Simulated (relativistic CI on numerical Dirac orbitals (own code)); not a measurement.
**Energy levels of Hs LXXXII**

These numbers are calculated, not measured: Dirac-Coulomb-Breit CI, separate exchange-only KLI orbitals for each configuration, a model potential for QED, unscaled Slater integrals (own radial code, finite nucleus).

Configurations in the expansion (outside the closed core [Ne]): 3s2.3p6.3d9, 3s2.3p5.3d10, 3s.3p6.3d10, 3s2.3p6.3d8.4s, 3s2.3p6.3d8.4p, 3s2.3p6.3d8.4d, 3s2.3p4.3d10.4s, 3s2.3p5.3d9.4s, 3s2.3p6.3d8.4f, 3s2.3p6.3d7.4s2, 3s2.3p4.3d10.4p, 3s2.3p5.3d9.4p, 3s2.3p4.3d10.4d, 3s2.3p6.3d7.4s.4p, 3s.3p5.3d10.4s, 3s2.3p5.3d9.4d, 3s2.3p6.3d7.4s.4d, 3s2.3p6.3d8.5s, 3s2.3p6.3d7.4p2, 3s2.3p5.3d8.4s2, 3s2.3p5.3d9.4f, 3s2.3p6.3d8.5p, 3s.3p5.3d10.4p, 3s.3p6.3d9.4s, 3s2.3p6.3d7.4p.4d, 3s2.3p6.3d8.5d, 3s2.3p5.3d8.4s.4p, 3s2.3p6.3d8.5f, 3s.3p5.3d10.4d, 3s2.3p6.3d8.5g, 3s2.3p6.3d7.4d2, 3s2.3p5.3d8.4s.4d, 3s.3p6.3d9.4p, 3s2.3p5.3d8.4p2, 3p6.3d10.4s, 3s2.3p4.3d9.4s2. Levels of other configurations are missing.

The lowest level is 3s2.3p6.3d9 2D_5/2, with 100 % of that term; Hund's rules for 3s2.3p6.3d9 give 2D with J = 5/2, in agreement.

```csv
No.,Configuration,Term,J,E (eV),%,Landé g,jj configuration (%)
1,3s2.3p6.3d9,2D,5/2,0.00,100,1.174,3d5/2^5 (100)
2,3s2.3p6.3d9,2D,3/2,402.59,100,0.770,3d3/2^3 3d5/2^6 (100)
3,3s2.3p5.3d10,2P°,3/2,1047.75,100,1.305,3p3/2^3 (100)
4,3s2.3p5.3d10,2P°,1/2,3271.72,100,0.621,3p1/2 3p3/2^4 (100)
5,3s.3p6.3d10,2S,1/2,3721.96,100,1.958,3s (100)
6,3s2.3p6.3d8.4s,4F,9/2,3782.80,82,1.269,3d5/2^4 4s (100)
7,3s2.3p6.3d8.4s,2F,7/2,3788.46,61,1.090,3d5/2^4 4s (100)
8,3s2.3p6.3d8.4s,2D,5/2,3799.74,48,1.333,3d5/2^4 4s (100)
9,3s2.3p6.3d8.4s,2D,3/2,3802.77,49,1.002,3d5/2^4 4s (100)
10,3s2.3p6.3d8.4s,2S,1/2,3836.77,57,1.990,3d5/2^4 4s (100)
11,3s2.3p6.3d8.4p,4D°,7/2,3973.23,44,1.240,3d5/2^4 4p1/2 (100)
12,3s2.3p6.3d8.4p,2G°,9/2,3975.19,41,1.119,3d5/2^4 4p1/2 (100)
13,3s2.3p6.3d8.4p,2P°,3/2,3989.31,30,1.271,3d5/2^4 4p1/2 (100)
14,3s2.3p6.3d8.4p,2F°,5/2,3990.39,39,1.065,3d5/2^4 4p1/2 (100)
15,3s2.3p6.3d8.4p,2P°,1/2,4025.69,67,0.645,3d5/2^4 4p1/2 (100)
16,3s2.3p6.3d8.4s,4F,7/2,4185.64,76,1.188,3d3/2^3 3d5/2^5 4s (100)
17,3s2.3p6.3d8.4s,4F,5/2,4187.46,63,0.945,3d3/2^3 3d5/2^5 4s (100)
18,3s2.3p6.3d8.4s,4P,5/2,4201.92,49,1.284,3d3/2^3 3d5/2^5 4s (100)
19,3s2.3p6.3d8.4s,4P,3/2,4203.64,28,1.073,3d3/2^3 3d5/2^5 4s (100)
20,3s2.3p6.3d8.4s,2G,9/2,4207.55,82,1.123,3d3/2^3 3d5/2^5 4s (100)
21,3s2.3p6.3d8.4s,2G,7/2,4209.38,82,0.909,3d3/2^3 3d5/2^5 4s (100)
22,3s2.3p6.3d8.4s,4P,3/2,4212.06,64,1.539,3d3/2^3 3d5/2^5 4s (100)
23,3s2.3p6.3d8.4s,2P,1/2,4215.76,67,1.309,3d3/2^3 3d5/2^5 4s (100)
24,3s2.3p6.3d8.4p,4G°,7/2,4375.33,54,0.994,3d3/2^3 3d5/2^5 4p1/2 (100)
25,3s2.3p6.3d8.4p,4F°,5/2,4377.33,38,1.091,3d3/2^3 3d5/2^5 4p1/2 (100)
26,3s2.3p6.3d8.4p,2D°,3/2,4391.48,26,1.174,3d3/2^3 3d5/2^5 4p1/2 (100)
27,3s2.3p6.3d8.4p,2D°,5/2,4393.95,29,1.063,3d3/2^3 3d5/2^5 4p1/2 (100)
28,3s2.3p6.3d8.4p,2H°,9/2,4396.36,61,0.974,3d3/2^3 3d5/2^5 4p1/2 (100)
29,3s2.3p6.3d8.4p,4P°,1/2,4399.57,51,1.761,3d3/2^3 3d5/2^5 4p1/2 (100)
30,3s2.3p6.3d8.4p,2F°,7/2,4401.59,53,1.064,3d3/2^3 3d5/2^5 4p1/2 (100)
```

Energies count from the lowest computed level; ° marks odd parity. Filled j subshells are mostly left out of the jj labels.

The mean weight of the leading LS term, summed over parents, in these 30 levels is 61 %, and that of the leading jj configuration (from the same eigenvectors) 100 %, so jj coupling describes them better and the LS labels are nominal.

At this charge energies of transitions that change n are usually good to better than 1 %, and those within a shell (Δn = 0) to a few per cent.

LS names give the leading component of a level, which can be under half, so a name can repeat, a term be missing and a line seem to break the LS rules.

Time and hardware: the run behind this took 5.1 s of wall time on one thread (processor not recorded).
